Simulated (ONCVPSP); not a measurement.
# Pseudopotential generation for Cm (Z = 96): ONCV, LDA (Perdew-Wang 92), scalar-relativistic.

- Element: curium
- Generator: ONCVPSP 4.0.1
- Type: optimised norm-conserving Vanderbilt (ONCV)
- Functional: LDA (Perdew-Wang 92)
- Relativity: scalar-relativistic
- Frozen core: [Xe] 4f14 5d10
- Valence charge: 18
- Reference configuration: 5f7 6s2 6p6 6d1 7s1 7p1
- Partial waves: 6s+7s: rc 2.20 bohr, ncon 3, nbas 7, qcut 4.5 1/bohr, 2 projectors; 6p+7p: rc 2.30 bohr, ncon 4, nbas 8, qcut 6 1/bohr, 2 projectors; 6d: rc 3.00 bohr, ncon 4, nbas 8, qcut 5.4 1/bohr, 3 projectors, debl 2 Ha; 5f: rc 1.35 bohr, ncon 4, nbas 8, qcut 10.8 1/bohr, local
- Local potential: the f channel
- Core correction: none

All-electron outer shells of the reference configuration (LDA (PZ), scalar-relativistic, ld1.x):

```csv
shell,level (eV),outermost node (bohr),outermost maximum (bohr)
5p,-249.00,0.38,0.65
5d,-122.61,0.40,0.73
6s,-57.87,0.71,1.23
6p,-27.68,0.82,1.49
5f,-8.50,0.40,0.91
7s,-5.71,1.60,3.15
6d,-3.40,0.98,2.22
7p,-1.90,2.05,4.59
```

Calculated quality:

```
Cutoffs needed      : 52 Ha and 62 Ha (the cutoffs (Ha) at which the residual kinetic energy of the hardest occupied pseudo-wave falls to 1 and 0.1 mHa per electron)
Ghost test          : ghosts flagged at negative energy: s at -162.6 eV, p at -42.0 eV; GHOST(+) flagged for d at 139.4 eV; a true bound ghost makes a file unfit for plane-wave use
Configuration tests : 1 of 4 tests not solved or not reliable
```

Generation and tests took about 4.7 s on one core of a shared server CPU.
